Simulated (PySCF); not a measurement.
Magnetic shielding above rings: a mixed set.

Definitions: NICS(0) = −σiso at the ring centroid; NICS(1) = −σiso and NICS(1)zz = −σzz at ±1 Å along the ring normal z. Level: GIAO PBE0/pcSseg-1 (PySCF, non-relativistic, gas phase) on the GFN2-xTB geometries, one conformer each. Atom numbers follow the mapped SMILES.

Question: Order these rings by mean NICS(1)zz, lowest (most negative) first (ppm).
A. ring S2–C4–C5–C7–C11 in `[O:1]=[S:2]1(=[O:3])[CH:4]=[C:5]([F:6])[C:7]([CH:8]([F:9])[F:10])=[CH:11]1`
B. ring C5–C6–C7–C8–C12–C13 in `[F:1][C:2]([F:3])([F:4])[c:5]1[cH:6][cH:7][c:8]2[n-:9][n:10][n:11][c:12]2[cH:13]1` (charge -1)
C. ring N4–C5–C6–C9–N11 in `[CH3:1][CH2:2][CH2:3][n:4]1[cH:5][c:6]([C:7]#[N:8])[c:9]([CH3:10])[n:11]1`
D. ring C6–C7–C8 in `[CH3:1]/[CH:2]=[N:3]\[N:4]([CH3:5])[CH:6]1[CH2:7][CH2:8]1`
E. ring N5–N6–C7–C8–C9 in `[CH3:1][CH2:2][C@H:3]([CH3:4])[n:5]1[n:6][cH:7][cH:8][c:9]1[C:10]#[N:11]`
F. ring C3–C4–C9 in `[CH:1]#[C:2][C:3]1=[C:4]([C:5]([F:6])([F:7])[F:8])[C:9]1=[CH2:10]`
G. ring N3–N4–C5–C6–C7 in `[CH2:1]=[CH:2][N:3]1[NH:4][CH2:5][CH2:6][C@@H:7]1[CH3:8]`

Answer: E (-30.1), B (-28.8), C (-26.9), D (-20.7), F (-9.2), G (-6.8), A (1.7).

| SMILES | ring | NICS(0) | NICS(1) | NICS(1)zz | HOMA | rms pucker (Å) | ring atoms with four or more neighbours |
| --- | --- | --- | --- | --- | --- | --- | --- |
| CC[C@H](C)n1nccc1C#N | 5-membered ring with 2 N; formal bonds all aromatic | -13.6 | -12.0 | -30.1 | 0.98 | 0.00 | 0 |
| FC(F)(F)c1ccc2[n-]nnc2c1 | 6-membered carbocycle; formal bonds all aromatic | -10.2 | -11.8 | -28.8 | 0.84 | 0.00 | 0 |
| CCCn1cc(C#N)c(C)n1 | 5-membered ring with 2 N; formal bonds all aromatic | -12.8 | -11.1 | -26.9 | 0.91 | 0.00 | 0 |
| C/C=N\N(C)C1CC1 | 3-membered carbocycle; formal bonds all single | -41.9 | -8.4 | -20.7 | – | 0.00 | 3 |
| C#CC1=C(C(F)(F)F)C1=C | 3-membered carbocycle; formal bonds 1 double, 2 single | -25.2 | -7.1 | -9.2 | -0.06 | 0.00 | 0 |
| C=CN1NCC[C@@H]1C | 5-membered ring with 2 N; formal bonds all single | -8.7 | -4.0 | -6.8 | – | 0.18 | 3 |
| O=S1(=O)C=C(F)C(C(F)F)=C1 | 5-membered ring with S; formal bonds 2 double, 3 single | -2.9 | -2.3 | 1.7 | – | 0.00 | 1 |

NICS(0) gives another order. The isotropic NICS(1) gives the same order. Over the 4 rings with a HOMA value its correlation coefficient with NICS(1)zz is -0.99. HOMA uses Krygowski's 1993 parameters; it is left out where a ring has a four-coordinate atom, a triple bond, no multiple bond or a kind of bond without parameters. NICS(1) and NICS(1)zz are means over the two faces.

Time and hardware: 7 timed runs behind this (PBE0/pcSseg-1 NMR shielding; inputs of 13 to 22 atoms) took 25 s to 1.9 min of wall time each (median 38 s), on one thread of Arm Neoverse N1 or Arm Neoverse V1 (where recorded). Some hosts were shared with other jobs.
